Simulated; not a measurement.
A set of 12 reactions (ligand exchange), with CCSD(T)/CBS values in kJ/mol:

| reaction | ΔE |
| --- | --- |
| `[SH][Cd][Cl]` + NH₃ → `[NH2][Cd][Cl]` + H₂S | 102.4 |
| `[SiH3]NB[SeH]` + `CC(N)N` → `CC(N)N[SiH3]` + `NB[SeH]` | -1.1 |
| `COC(O)[SeH]` + PH₃ → `P[SeH]` + `COCO` | -66.7 |
| `NBCl` + `NC=O` → `NBNC=O` + HCl | 9.9 |
| `[SiH3][SnH2][SiH3]` + `[OH][AlH2]` → `[AlH2][O][SnH2][SiH3]` + SiH₄ | -0.3 |
| `[NH]=[Ta]([NH2])([NH2])[F]` + NH₃ → `[NH]=[Ta]([NH2])([NH2])[NH2]` + H–F | 96.2 |
| `[OH][InH][SH]` + `CNC` → `C[N](C)[InH][OH]` + H₂S | 77.8 |
| `[OH][Sn]([F])([F])[SiH3]` + `B[Si](O)(F)Cl` → `B[Si](F)(Cl)O[SiH3]` + `[OH][SnH]([F])[F]` | -58.6 |
| `C[CH2][In]([NH2])[SH]` + NH₃ → `[NH2][In]([NH2])[SH]` + `CC` | -26.4 |
| `C[Si](C)(C)Cl` + H–F → `C[Si](C)(C)F` + HCl | -34.3 |
| `CO[SiH](Cl)[GeH3]` + CH₃SH → `CO[SiH](Cl)SC` + GeH₄ | -62.4 |
| `CS[SiH](N)[SiH3]` + H–F → `CS[SiH](F)[SiH3]` + NH₃ | -79.2 |

Program: an electronic-structure code. Geometries: PBE0-D4/def2-TZVP. ΔE: electronic, gas phase. CBS: MP2 limit from def2 TZ/QZ plus the TZ coupled-cluster correction, frozen cores. This one scheme is used for every species. DFT in def2-TZVPP. B3LYP here is the variant with VWN-RPA as its local correlation; programs differ in this. Elements past krypton have def2 core potentials. For Cd, Ge, In, Se, Sn, Ta outer-core shells are correlated without core-valence functions, which leaves a few kJ/mol of doubt a bond. Scalar relativity is left out up to krypton. One conformer a species, not always the lowest.

Give the mean, mean absolute and largest difference (level minus CCSD(T)/CBS, kJ/mol) for: PBE-D4, B3LYP-D4, ωB97M-V, B2PLYP, PBE, r2SCAN, PBE0, B3LYP, HF/def2-TZVPP, SCS-MP2/def2-TZVPP, HF/def2-QZVPP, HF/CBS(def2), MP2/CBS(def2), CCSD/CBS(def2). (Estimate.)

The calculation gave: 
```csv
level,mean,mean absolute,largest
PBE-D4,5.5,7.1,23.1
B3LYP-D4,0.3,3.5,12.3
ωB97M-V,0.9,3.6,11.7
B2PLYP,-0.8,5.0,13.1
PBE,5.6,8.5,24.9
r2SCAN,2.0,5.8,17.8
PBE0,5.2,7.3,17.4
B3LYP,0.3,7.7,18.6
HF/def2-TZVPP,-3.3,14.0,27.4
SCS-MP2/def2-TZVPP,-2.7,4.0,-11.4
HF/def2-QZVPP,-4.4,14.6,-29.9
HF/CBS(def2),-4.5,14.7,-30.3
MP2/CBS(def2),0.3,2.9,-7.9
CCSD/CBS(def2),-0.3,1.9,3.2
```

The largest T1 diagnostic in the set is 0.018, for `[NH]=[Ta]([NH2])([NH2])[F]` (customary mark 0.02).

CCSD(T)/CBS is a level of theory with its own doubt, and the functionals carry their triple-zeta basis error, so these figures describe this set and don't rank the functionals.

Wall times of runs on species here (2 to 15 atoms): PBE-D4/def2-TZVPP single point (41 runs), 0.2 to 9.5 s each on 2 to 4 threads, plus one NVIDIA H100 GPU for 5 of the runs; B97M-V/def2-TZVPP single point (32 runs), 0.45 to 25 s each on 2 to 4 threads, plus one NVIDIA H100 GPU for 2 of the runs; CCSD(T)/def2-TZVPP single point (41 runs), 0.25 s to 18 min each on 2 to 4 threads, plus one NVIDIA H100 GPU for 9 of the runs; PBE0-D4/def2-TZVP vibrational analysis (31 runs), 1.2 s to 4.7 min each on 2 to 4 threads, plus one NVIDIA H100 GPU for 2 of the runs. They ran on various AMD EPYC, Arm Neoverse and Intel Xeon processors (where recorded). Some hosts and some GPUs were shared with other jobs. The program was a development build.
